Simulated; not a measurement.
Reactions of C2H6S2Sn, SMILES `C[S][Sn][S]C`.

Isolated molecules relaxed with PBE0-D4/def2-TZVP; ΔE leaves out vibrations. CCSD(T)/CBS is the MP2 limit (def2-TZVPP, def2-QZVPP) plus CCSD(T) − MP2 in def2-TZVPP, frozen cores. DFT in def2-TZVPP. Elements past krypton have def2 core potentials. For Sn outer-core shells are correlated without core-valence functions, which leaves a few kJ/mol of doubt a bond. Each species was taken in one conformer, which may not be the lowest.

```tsv
reaction	PBE-D4 (kJ/mol)	ωB97M-V (kJ/mol)
`C[S][Sn][S]C` + `[SiH3]BN[SiH3]` → `CN([SiH3])B[SiH3]` + `C[S][Sn][SH]`	-1	-4
`C[S][Sn][S]C` + `CCCC(C)CC` → `CCCCC(C)CC` + `C[S][Sn][SH]`	-28	-36
`C[S][Sn][S]C` + `CNP` → `CN(C)P` + `C[S][Sn][SH]`	-14	-18
`C[S][Sn][S]C` + `C[CH2][AlH][CH3]` → `C[CH2][AlH][CH2]C` + `C[S][Sn][SH]`	-13	-17
```

Task: Give the CCSD(T)/CBS values in the same order. (An estimate is asked.)

Result: Computed: -3, -34, -16, -16 kJ/mol.

Largest T1 diagnostic: 0.016, for `C[S][Sn][SH]`.

Wall times of runs on species here: PBE0-D4/def2-TZVP vibrational analysis (5 runs), 58 s to 5 min each. They ran on 2 to 4 threads of various AMD EPYC, Arm Neoverse and Intel Xeon processors, plus one NVIDIA H100 GPU for one of the runs. Shared hosts and GPUs; development build.
